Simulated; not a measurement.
Reaction (cleavage of the Sn–B bond): `B[B]([SiH3])[SnH3]` + `CCN` → `CC[NH][SnH3]` + `BB[SiH3]`

Computed with an electronic-structure code on PBE0-D4/def2-TZVP structures; ΔE is electronic, products minus reactants. CCSD(T)/CBS is the MP2 limit (def2-TZVPP, def2-QZVPP) plus CCSD(T) − MP2 in def2-TZVPP, frozen cores. Elements past krypton have def2 core potentials. For Sn outer-core shells are correlated without core-valence functions, which leaves a few kJ/mol of doubt a bond. One conformer a species, not always the lowest.

| species | CCSD(T)/def2-SVP energy (Eh) |
| --- | --- |
| `B[B]([SiH3])[SnH3]` | -556.55948 |
| `CCN` | -134.67927 |
| `CC[NH][SnH3]` | -349.29595 |
| `BB[SiH3]` | -341.92885 |

Question: Work out ΔE.

Answer: ΔE = (-349.29595) + (-341.92885) − (-556.55948) − (-134.67927) = 0.01395 Eh = +8.8 kcal/mol. CCSD(T)/CBS gives +9.2 kcal/mol.

Largest T1 diagnostic among the species: 0.016.

Leaving LDA and LC-ωPBE aside and taking each functional with its dispersion term where it has one, the values, not all of them listed here, spread over 5.1 kcal/mol, from CAM-B3LYP-D4 to PBE-D4. LDA lies +2.3 kcal/mol from PBE without D4. From BLYP to BHLYP (50 % exact exchange), in def2-TZVPP and without D4, ΔE moves by −1.4 kcal/mol. In def2-TZVPP, CCSD(T) changes the Hartree–Fock value by +6.5 kcal/mol (the triples alone add +0.9 kcal/mol) and MP2 changes it by +6.4 kcal/mol.

Wall times of runs on species here (9 to 13 atoms): PBE-D4/def2-TZVPP single point (4 runs), 1.2 to 3.6 s each; PBE0-D4/def2-TZVP vibrational analysis (4 runs), 47 s to 4 min each. They ran on 2 to 4 threads of Arm Neoverse V2 or Intel Xeon Platinum 8581C (where recorded). Some hosts were shared with other jobs. The program was a development build.
